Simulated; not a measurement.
Reactions of `[AlH2][NH][AlH2]`.

Program: an electronic-structure code. Geometries: PBE0-D4/def2-TZVP. ΔE: electronic, gas phase. CCSD(T)/CBS adds triple-zeta CCSD(T) − MP2 to the extrapolated MP2 energy (def2 sets, frozen cores). This one scheme is used for every species, atoms too. Double bonds are as drawn, so ΔE can hold a change between cis and trans. Functionals use def2-TZVPP. No spin–orbit coupling; open shells (•) take unrestricted orbitals. Spin–orbit coupling would lower the free atoms: a little for Al. Bonds to Ga, Se are less sure, by a few kJ/mol each and by 10 to 20 or more in all where they break to atoms, as the def2 sets lack core-valence functions. Scalar relativity is left out up to krypton. One conformer a species, not always the lowest. Close contacts that the SMILES don't draw, and that count in the energies: H···Al 1.92 Å in `B[S][Al]([F])[F]`; Al···F 1.99 Å in `[F][Al]([F])[S][AlH2]`.

```
                                                                         reaction  PBE-D4 (kJ/mol)  PBE0-D4 (kJ/mol)  ωB97X-V (kJ/mol)  CCSD(T)/CBS(def2) (kJ/mol)
            `[AlH2][NH][AlH2]` + `[OH][GaH2]` → `[AlH2][O][GaH2]` + `[NH2][AlH2]`              -49               -52               -56                         -54
`[AlH2][NH][AlH2]` + `B[S][Al]([F])[F]` → `[F][Al]([F])[S][AlH2]` + `B[NH][AlH2]`              -76               -82               -85                         -80
                       `[AlH2][NH][AlH2]` + `NCS` → `NC[S][AlH2]` + `[NH2][AlH2]`              -27               -25               -17                         -18
                                           `[AlH2][NH][AlH2]` → 2 Al• + 5 H• + N•             2256              2236              2303                        2294
             `[AlH2][NH][AlH2]` + `N[SiH2]S` → `N[SiH2][S][AlH2]` + `[NH2][AlH2]`              -39               -39               -32                         -33
         `[AlH2][NH][AlH2]` + `COB[SiH3]` → `CO[B]([AlH2])[SiH3]` + `[NH2][AlH2]`              119               126               137                         140
             `[AlH2][NH][AlH2]` + `CC1=CN1` → `CC1=[C]([AlH2])N1` + `[NH2][AlH2]`               26                31                38                          38
   `[AlH2][NH][AlH2]` + `C[Si](O)(F)Cl` → `C[Si](F)(Cl)[O][AlH2]` + `[NH2][AlH2]`              -60               -63               -67                         -67
          `[AlH2][NH][AlH2]` + `C/N=C/[SeH]` → `C/N=C\[Se][AlH2]` + `[NH2][AlH2]`              -31               -29               -19                         -26
`[AlH2][NH][AlH2]` + `[CH2]1[NH][AlH]1` → `[AlH2][N]1[CH2][AlH]1` + `[NH2][AlH2]`              -10                -9                -9                          -9
```

Largest T1 diagnostic: 0.018, for Al•.

Wall-clock times of runs on species here (5 to 13 atoms): PBE-D4/def2-TZVPP single point (21 runs), 1.4 to 11 s each; PBE0-D4/def2-TZVPP single point (21 runs), 1.4 to 11 s each; wB97X-V/def2-TZVPP single point (21 runs), 4 to 23 s each; PBE0-D4/def2-TZVP relaxation (21 runs), 9.5 s to 4.5 min each; CCSD(T)/def2-TZVPP single point (21 runs), 8 s to 7.2 min each; PBE0-D4/def2-TZVP vibrational analysis (16 runs), 42 s to 4.6 min each. They ran on 2 to 4 threads of various Arm Neoverse and Intel Xeon processors (where recorded). Some hosts were shared, so the times are rough. The program was a development build.
